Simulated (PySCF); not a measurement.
**Heavy-atom effects in W(CO)6, C6O6W**

Geometry:
```tsv
atom	x (Å)	y (Å)	z (Å)
W1	0.001	0.000	0.000
C2	-0.012	-0.004	2.072
O3	-0.019	-0.006	3.214
C4	0.011	0.004	-2.072
O5	0.017	0.007	-3.214
C6	2.073	0.008	0.005
O7	3.215	0.013	0.007
C8	-2.071	-0.009	-0.007
O9	-3.213	-0.014	-0.011
C10	-0.011	2.072	0.002
O11	-0.017	3.214	0.004
C12	0.011	-2.072	-0.001
O13	0.017	-3.214	-0.001
```

Calculated values (PySCF 2.14.0): GIAO shieldings, PBE/pcJ-1 (dyall-v2z on W), isolated molecule, Gaussian nuclear model, PBE0-D3(BJ)/def2-SVP geometry.

Equivalent atoms are averaged.

Isotropic shieldings, spin-free X2C:
```tsv
atoms	σ (ppm)
W1	4710
O3/O5/O7/O9/O11/O13	-75.7
C2/C4/C6/C8/C10/C12	-21.7
```

(1) What does spin–orbit coupling add to each value?

(2) How much does spin–orbit coupling lower the total energy, and what happens to the HOMO–LUMO gap?

## Answers

(1) 
```tsv
atoms	place against the nearest atom past Zn	spin change	σ, full (ppm)
W1	itself	+3558	8268
O3/O5/O7/O9/O11/O13	2 bonds away	+1.1	-74.6
C2/C4/C6/C8/C10/C12	bonded	+10.5	-11.2
```

Spin change: spin–orbit X2C less spin-free X2C; at a heavy nucleus it also holds the spin-dependent field terms, which shield all compounds of the element alike (a few ppm at F already). At C2/C4/C6/C8/C10/C12 (bonded): shielded by 10.5 ppm, so its chemical shift falls against a spin-free estimate.

(2) With screened-nuclear spin–orbit coupling the energy falls by 325.9 eV, nearly all of it in the cores of the heavy atoms; the gap goes from 3.51 to 3.36 eV.

Of two timed runs behind this (PBE/pcJ-1 W:dyall-v2z NMR shielding; inputs of 13 atoms), the shorter took 53 s of wall time and the longer 1.9 min, on 2 threads of AMD EPYC 9R45. The hosts were shared, so the times are rough.
